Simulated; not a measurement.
Computed with an electronic-structure code on PBE0-D4/def2-TZVP structures; ΔE is electronic, products minus reactants. CCSD(T)/CBS is the MP2 limit (def2-TZVPP, def2-QZVPP) plus CCSD(T) − MP2 in def2-TZVPP, frozen cores. This one scheme is used for every species. DFT in def2-TZVPP. For Ge, Se outer-core shells are correlated without core-valence functions, which leaves a few kJ/mol of doubt a bond. Scalar relativity is left out up to krypton. Each species was taken in one conformer, which may not be the lowest.

Reaction (ligand exchange at a Ge–C bond): `FB[CH2][GeH3]` + H₂Se → `[GeH3][SeH]` + `CBF`

```json
{"level": "r2SCAN0", "ΔE (eV)": "-0.66"}
{"level": "CCSD(T)/def2-SVP", "ΔE (eV)": "-0.56"}
```

Problem. What does CCSD(T)/CBS give? (Best estimate.)

Solution. The calculation gave: -0.58 eV. The listed levels differ from it by -0.08, 0.02 eV.

Problem. What do rigid-rotor, harmonic-oscillator terms from PBE0-D4/def2-TZVP frequencies (298.15 K, 1 bar) make of the CCSD(T)/CBS value? (Best estimate.)

Solution. Computed: ΔZPE = +0.08 eV, ΔH = -0.51 eV, ΔS = 18 J/(mol·K), ΔG = -0.57 eV.

Largest T1 diagnostic among the species: 0.012.

Leaving LDA and LC-ωPBE aside and taking each functional with its dispersion term where it has one, the values, not all of them listed here, spread over 0.06 eV, from BHLYP-D4 to ωB97M-V. LDA lies +0.08 eV from PBE without D4. In def2-TZVPP, CCSD(T) changes the Hartree–Fock value by +0.16 eV (the triples alone add +0.01 eV) and MP2 changes it by +0.14 eV.

CCSD(T)/CBS has its own doubt, a few kJ/mol and more with outer-core shells, so smaller differences from it don't rank the levels.

Wall-clock times of runs on species here (3 to 10 atoms): BHLYP-D4/def2-TZVPP single point (4 runs), 0.55 to 3.5 s each; PBE0-D4/def2-TZVPP single point (4 runs), 0.56 to 3.7 s each; PBE0-D4/def2-TZVP relaxation (4 runs), 3.7 to 51 s each; PBE0-D4/def2-TZVP vibrational analysis (4 runs), 4.5 s to 2.4 min each. They ran on 2 to 4 threads of various AMD EPYC and Arm Neoverse processors. The hosts were shared, and the program was a development build.
